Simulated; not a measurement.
Bh11+, 96 electrons, occupied as [Hg] 5f11 6p5 (not the ground configuration). Method: Dirac Kohn-Sham, BLYP, spin-unpolarised, spherical densities, finite nucleus; open shells fill j = l - 1/2 first; Fermi nuclear charge, rms radius 5.97 fm (estimated from 0.836 A^(1/3) + 0.57 fm); computed with a radial shooting solver on a logarithmic mesh with Libxc functionals.

Normalised radial functions P(r) = r R(r) (large component), r in bohr:

r	6p1/2	5f5/2	6d3/2
0.0006267	0.0238	0.0000	0.0000
0.0007295	0.0268	0.0000	0.0000
0.0008425	0.0299	0.0000	0.0001
0.000973	0.0335	0.0000	0.0001
0.001124	0.0375	0.0000	0.0001
0.001298	0.0420	0.0000	0.0002
0.001511	0.0474	0.0000	0.0002
0.001745	0.0533	0.0000	0.0003
0.002015	0.0599	0.0000	0.0004
0.002327	0.0674	0.0000	0.0005
0.002688	0.0760	0.0000	0.0007
0.003129	0.0863	0.0000	0.0010
0.003613	0.0974	0.0000	0.0014
0.004173	0.1099	0.0000	0.0020
0.004819	0.1238	0.0000	0.0027
0.00561	0.1401	0.0001	0.0038
0.006479	0.1571	0.0001	0.0052
0.007483	0.1751	0.0002	0.0072
0.008642	0.1939	0.0003	0.0100
0.009981	0.2126	0.0005	0.0138
0.01162	0.2311	0.0009	0.0193
0.01342	0.2456	0.0015	0.0264
0.0155	0.2552	0.0024	0.0358
0.0179	0.2569	0.0038	0.0482
0.02067	0.2477	0.0061	0.0643
0.02406	0.2225	0.0100	0.0859
0.02779	0.1806	0.0157	0.1112
0.03209	0.1194	0.0245	0.1411
0.03706	0.0390	0.0376	0.1748
0.0428	-0.0567	0.0570	0.2104
0.04983	-0.1650	0.0867	0.2459
0.05755	-0.2598	0.1263	0.2717
0.06646	-0.3281	0.1796	0.2826
0.07676	-0.3491	0.2486	0.2701
0.08864	-0.3054	0.3334	0.2263
0.1032	-0.1810	0.4368	0.1410
0.1192	-0.0004	0.5401	0.0254
0.1376	0.2070	0.6352	-0.1117
0.159	0.3871	0.7030	-0.2471
0.1836	0.4780	0.7209	-0.3487
0.2137	0.4231	0.6606	-0.3820
0.2468	0.2166	0.5114	-0.3177
0.285	-0.0968	0.2700	-0.1573
0.3292	-0.4231	-0.0479	0.0722
0.3802	-0.6450	-0.4072	0.3154
0.4426	-0.6582	-0.7759	0.5082
0.5111	-0.4261	-1.0587	0.5619
0.5903	-0.0071	-1.2320	0.4546
0.6817	0.4812	-1.2762	0.1974
0.7936	0.9204	-1.1921	-0.1764
0.9166	1.1569	-1.0205	-0.5430
1.059	1.1815	-0.8013	-0.8380
1.222	1.0262	-0.5748	-1.0002
1.412	0.7683	-0.3735	-1.0056
1.644	0.4813	-0.2099	-0.8635
1.898	0.2627	-0.1067	-0.6471
2.192	0.1208	-0.0469	-0.4197
2.532	0.0458	-0.0174	-0.2317
2.924	0.0138	-0.0052	-0.1053
3.404	0.0029	-0.0011	-0.0361
3.931	0.0005	-0.0002	-0.0103
4.54	0.0001	0.0000	-0.0022

6p1/2: eigenvalue -232.35 eV, 4 radial nodes at r = 0.0394, 0.119, 0.273, 0.592 bohr, <r> = 1.06 bohr, 90 % of the charge inside 1.49 bohr. 5f5/2: eigenvalue -216.00 eV, 1 radial node at r = 0.323 bohr, <r> = 0.764 bohr, 90 % of the charge inside 1.15 bohr. 6d3/2 (empty): eigenvalue -150.74 eV, 3 radial nodes at r = 0.123, 0.315, 0.741 bohr, <r> = 1.41 bohr, 90 % of the charge inside 1.98 bohr.

The run behind this took 0.18 s of wall time on one thread (processor not recorded).
